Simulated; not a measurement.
Br III, configuration [Ar] 3d9 4s2 4p3 5p1 (not the ground configuration).

All-electron calculation, scalar-relativistic Kohn-Sham, AM05, spin-polarised, spherical densities, point nucleus; open shells are filled with parallel spins first. Program: a radial shooting solver on a logarithmic mesh with Libxc functionals.

Energy parts (eV):
part                       energy
total                  -70716.587
kinetic                 72234.493
electron-nucleus      -169243.757
Hartree                 28669.211
exchange-correlation    -2376.535

Orbitals (lengths in bohr, moments of r in powers of bohr; r(max) is where P^2 peaks):
| orbital | occ. | eigenvalue (eV) | <r^2> | r(max) | <r^4> | <r> |
|---|---|---|---|---|---|---|
| 1s up | 1 | -13345.92 | 0.002466 | 0.02795 | 0.00001567 | 0.04279 |
| 1s down | 1 | -13345.59 | 0.002466 | 0.02795 | 0.00001567 | 0.04279 |
| 2s up | 1 | -1780.811 | 0.04246 | 0.1594 | 0.003115 | 0.1898 |
| 2s down | 1 | -1779.483 | 0.04243 | 0.1594 | 0.003110 | 0.1897 |
| 2p up | 3 | -1577.324 | 0.03356 | 0.1275 | 0.002257 | 0.1656 |
| 2p down | 3 | -1576.165 | 0.03353 | 0.1275 | 0.002252 | 0.1655 |
| 3s up | 1 | -283.1995 | 0.3443 | 0.4825 | 0.1872 | 0.5473 |
| 3s down | 1 | -281.2459 | 0.3444 | 0.4828 | 0.1870 | 0.5475 |
| 3p up | 3 | -218.8044 | 0.3634 | 0.4785 | 0.2218 | 0.5574 |
| 3p down | 3 | -216.8016 | 0.3633 | 0.4789 | 0.2209 | 0.5575 |
| 3d up | 5 | -112.3258 | 0.3994 | 0.4239 | 0.3338 | 0.5702 |
| 3d down | 4 | -110.1224 | 0.3975 | 0.4247 | 0.3281 | 0.5694 |
| 4s up | 1 | -52.2229 | 2.536 | 1.334 | 9.688 | 1.498 |
| 4s down | 1 | -48.2873 | 2.569 | 1.329 | 10.10 | 1.505 |
| 4p up | 3 | -37.1805 | 3.268 | 1.482 | 16.66 | 1.694 |
| 4p down | 0 | -33.3788 | 3.404 | 1.485 | 18.47 | 1.724 |
| 4d up | 0 | -16.9517 | 6.852 | 1.980 | 80.40 | 2.422 |
| 4d down | 0 | -14.2003 | 8.074 | 2.106 | 113.7 | 2.622 |
| 5s up | 0 | -15.5056 | 14.80 | 3.392 | 309.9 | 3.641 |
| 5p up | 1 | -11.9644 | 19.86 | 3.963 | 555.4 | 4.221 |

The highest occupied level is 5p up at -11.964 eV. The configuration is held as typed, so some empty levels lie below it. Spin moment in Bohr magnetons: 5.

Timing: the run behind this took 0.29 s of wall time on one thread (processor not recorded).
